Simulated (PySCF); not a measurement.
Ga(H)2(Me)(OH2) (CH7GaO), SMILES O.[CH3][GaH2] (of its parts, which are bonded in the computed structure), neutral, multiplicity 1.

Coordinates come from a ωB97X-D3(BJ)/def2-SVP optimisation.

Level of theory: C-PCM-B3LYP/def2-SVP run with PySCF 2.14.0.

The values are the electrostatic part of the solvation free energy, E(continuum) − E(gas) at the gas-phase geometry, in a cavity of scaled van der Waals radii (PySCF's table); cavitation and dispersion terms are not included. A continuum can't describe solvent molecules that bind to the metal. In vacuum the orbital gap is 6.63 eV. The dipole moment in vacuum is 3.72 D.

| solvent | ε | ΔG(elec) (kcal/mol) | dipole (D) | gap (eV) |
|---|---|---|---|---|
| water | 78.36 | -9.8 | 4.38 | 7.39 |
| chloroform | 4.71 | -7.7 | 4.22 | 7.26 |
| 2-propanol | 19.26 | (withheld) | (withheld) | (withheld) |

### Question
Complete the blanks. (Estimate from the structure and the level; the computed values follow.)

### Answer

- 2-propanol, ΔG(elec) (kcal/mol): -9.4
- 2-propanol, dipole (D): 4.35
- 2-propanol, gap (eV): 7.36
